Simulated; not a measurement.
```yaml
crystal:
  periodic: [false, false, false]
  atoms:
    - {symbol: Al, position_ang: [0.040621, 1.262891, -0.776562]}
    - {symbol: C, position_ang: [-0.668473, 1.211042, -2.604558]}
    - {symbol: C, position_ang: [0.796079, 2.817284, 0.151167]}
    - {symbol: N, position_ang: [-1.225970, 0.314976, 0.452589]}
    - {symbol: C, position_ang: [-2.346225, 0.603409, 0.869101]}
    - {symbol: S, position_ang: [-3.780727, 0.972391, 1.402792]}
    - {symbol: Al, position_ang: [-0.036580, -1.265329, 0.773032]}
    - {symbol: C, position_ang: [0.671648, -1.175639, 2.600004]}
    - {symbol: C, position_ang: [-0.791634, -2.838218, -0.123086]}
    - {symbol: N, position_ang: [1.220773, -0.327487, -0.472930]}
    - {symbol: C, position_ang: [2.333087, -0.624614, -0.904116]}
    - {symbol: S, position_ang: [3.757519, -1.004969, -1.456602]}
    - {symbol: H, position_ang: [-1.512422, 1.922358, -2.731806]}
    - {symbol: H, position_ang: [0.108544, 1.495662, -3.345923]}
    - {symbol: H, position_ang: [-1.038728, 0.202301, -2.880919]}
    - {symbol: H, position_ang: [1.679630, 3.218965, -0.389507]}
    - {symbol: H, position_ang: [0.057922, 3.644480, 0.223816]}
    - {symbol: H, position_ang: [1.121270, 2.569784, 1.182730]}
    - {symbol: H, position_ang: [1.522380, -1.878730, 2.737834]}
    - {symbol: H, position_ang: [1.034758, -0.158114, 2.857174]}
    - {symbol: H, position_ang: [-0.102406, -1.453255, 3.348970]}
    - {symbol: H, position_ang: [-1.667541, -3.238878, 0.430797]}
    - {symbol: H, position_ang: [-1.126668, -2.610210, -1.155983]}
    - {symbol: H, position_ang: [-0.046839, -3.660119, -0.188013]}
basis:
  gaussian: {orbitals: def2-SVPD, point_charges: [{charge: 1.00, position_ang: [8.368, -0.412, -0.623]}]}
total_charge: -1
magnetization: {spin_polarized: true, initial_magnetization: 1}
hamiltonian: {xc: {name: PBE}, dispersion: d3bjatm}
scf: {lower_state_search: full}
output: {forces: true}
```

```sh
$ dft run in.yaml --threads 2 --pin off --events-out ev --progress --plain --max-ram 32768MiB --backend cuda --devices 0, --max-vram 18GiB
```

Shortened log:

```
Functional definition: PBE
3130 factors; their error is unknown
mean field evaluation 1: about -44192.7520 eV, gradient 8.0e1 eV
mean field evaluation 2: about -44019.1987 eV, gradient 1.7e2 eV
mean field evaluation 4: about -44222.1328 eV, gradient 1.8e1 eV
mean field evaluation 8: about -44224.0377 eV, gradient 7.2e0 eV
mean field evaluation 16: about -44224.4909 eV, gradient 3.1e0 eV
mean field evaluation 32: about -44224.4638 eV, gradient 1.6e-5 eV
mean field evaluation 64: about -44224.4462 eV, gradient 4.5e-6 eV
mean field evaluation 96: about -44188.6293 eV, gradient 6.6e1 eV
mean field evaluation 128: about -44224.5252 eV, gradient 2.3e0 eV
mean field evaluation 160: about -44224.1692 eV, gradient 4.8e0 eV
mean field evaluation 192: about -43682.0671 eV, gradient 2.3e2 eV
mean field -44224.46376842 eV, -1625.2190670712 hartree, gradient 1.6e-5 eV, S^2 0.750935; 14 other end points of the search recorded, 0 dependent functions left out
reference -44224.46388605 eV, -1625.2190713940 hartree; 61, 60 occupied and 297, 298 virtual orbitals, 3130 factors
Total energy: -44225.20722895 eV, -1625.2463887417 hartree
Atom 0 at     0.040621     1.262891    -0.776562 Å, force     0.125678    -0.383963     0.190684 eV/Å
Atom 1 at    -0.668473     1.211042    -2.604558 Å, force    -0.025886     0.107430    -0.088871 eV/Å
Atom 2 at     0.796079     2.817284     0.151167 Å, force    -0.013526     0.214176    -0.045910 eV/Å
Atom 3 at    -1.225970     0.314976     0.452589 Å, force     0.525344    -0.150292    -0.164525 eV/Å
Atom 4 at    -2.346225     0.603409     0.869101 Å, force     0.232076    -0.097736    -0.050302 eV/Å
Atom 5 at    -3.780727     0.972391     1.402792 Å, force    -0.532972     0.178810     0.203685 eV/Å
Atom 6 at    -0.036580    -1.265329     0.773032 Å, force     0.080486     0.248903    -0.482313 eV/Å
Atom 7 at     0.671648    -1.175639     2.600004 Å, force     0.012422    -0.078950     0.161135 eV/Å
Atom 8 at    -0.791634    -2.838218    -0.123086 Å, force    -0.038494    -0.176961     0.098063 eV/Å
Atom 9 at     1.220773    -0.327487    -0.472930 Å, force    -0.850044     0.576762     0.340143 eV/Å
Atom 10 at     2.333087    -0.624614    -0.904116 Å, force    -0.282729    -0.633213    -0.219837 eV/Å
Atom 11 at     3.757519    -1.004969    -1.456602 Å, force     1.756967     0.354559     0.454097 eV/Å
Atom 12 at    -1.512422     1.922358    -2.731806 Å, force     0.020202    -0.033576    -0.014488 eV/Å
Atom 13 at     0.108544     1.495662    -3.345923 Å, force    -0.034972    -0.027370     0.004566 eV/Å
Atom 14 at    -1.038728     0.202301    -2.880919 Å, force     0.022550     0.030244     0.023665 eV/Å
Atom 15 at     1.679630     3.218965    -0.389507 Å, force    -0.006961     0.007751     0.033680 eV/Å
Atom 16 at     0.057922     3.644480     0.223816 Å, force     0.037003     0.005872     0.025308 eV/Å
Atom 17 at     1.121270     2.569784     1.182730 Å, force    -0.029111    -0.023677    -0.039896 eV/Å
Atom 18 at     1.522380    -1.878730     2.737834 Å, force    -0.045586     0.060772     0.007333 eV/Å
Atom 19 at     1.034758    -0.158114     2.857174 Å, force    -0.033173    -0.048767    -0.031247 eV/Å
Atom 20 at    -0.102406    -1.453255     3.348970 Å, force     0.061153     0.032437    -0.039893 eV/Å
Atom 21 at    -1.667541    -3.238878     0.430797 Å, force     0.021497    -0.011136    -0.043119 eV/Å
Atom 22 at    -1.126668    -2.610210    -1.155983 Å, force     0.026905     0.017964     0.044797 eV/Å
Atom 23 at    -0.046839    -3.660119    -0.188013 Å, force    -0.040983     0.008141    -0.027763 eV/Å
Dipole moment:    -3.763346     0.555873     1.051571 e Å
```

Hardware: 2 threads of AMD EPYC 7R13 on a shared host and a share (18 GiB) of an NVIDIA H100 80GB HBM3. Wall time 32 s, peak host memory 1.1 GiB.

The dipole of an ion depends on the origin.
